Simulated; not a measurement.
AlCl2(OMe) (CH₃AlCl₂O). Charge 0, multiplicity 1. Geometry r2SCAN-D4/def2-SVP, basis def2-TZVP.

| run | HOMO (eV) | LUMO (eV) |
| --- | --- | --- |
| A | -7.10 | -1.80 |
| B | -10.11 | -0.11 |
| C | -8.23 | -1.31 |
| D | -7.43 | -1.36 |
| E | -7.26 | -2.10 |
| F | -7.50 | -1.54 |

HSE06 is defined as in plane-wave codes, on full-range PBE exchange.

The runs used B97M-V, BHLYP, HSE06, LDA (SPW92), PBE, r2SCAN. Estimate which is which.

A PBE (0 % exact exchange); B BHLYP (50 % exact exchange); C HSE06 (range-separated); D r2SCAN (0 % exact exchange); E LDA (SPW92) (0 % exact exchange); F B97M-V (0 % exact exchange). Exact exchange lowers occupied and raises empty levels; among semilocal functionals meta-GGAs tend to open the gap a little, and such runs are hard to tell apart. The gap grows from 5.16 eV (LDA (SPW92)) to 10.00 eV (BHLYP).

Run times: 6 timed runs behind this (inputs of 8 atoms) took 0.9 to 6 s of wall time each (median 2.2 s), on 4 threads of Arm Neoverse V2. The hosts were shared, and the program was a development build.
